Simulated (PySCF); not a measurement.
Isomers of C2H6B2F2. Method used: PySCF, PBE0-D3(BJ)/def2-SVP geometry optimisation, gas phase. Energies are electronic, without zero-point or thermal terms, for one conformer each. No frequencies were run at this level. Point groups hold within 0.08 Å.

Question: Rank from lowest to highest electronic energy at this level (kcal/mol).
A. `[CH3:1][BH:2][CH2:3][B:4]([F:5])[F:6]` with C1–B2–C3–B4 -87°, B2–C3–B4–F5 85°
B. `[BH2:1][CH2:2][CH2:3][B:4]([F:5])[F:6]` with H–B1–C2–C3 -11° and 172°, B1–C2–C3–B4 -59°, C2–C3–B4–F5 176°

Answer: A (0.0), B (18.5).

```csv
SMILES,E (Eh),E rel (kcal/mol),dipole (D),point group,"A, B, C (MHz)"
CBCB(F)F,-328.74500,0.0,1.73,C1,"5795, 2110, 1800"
BCCB(F)F,-328.71554,18.5,1.89,C1,"6453, 2249, 1864"
```

Timing: of two timed runs behind this (PBE0-D3(BJ)/def2-SVP geometry optimisation), the shorter took 39 s of wall time and the longer 45 s, on one thread of Arm Neoverse V1 or Arm Neoverse V2. Shared hosts.
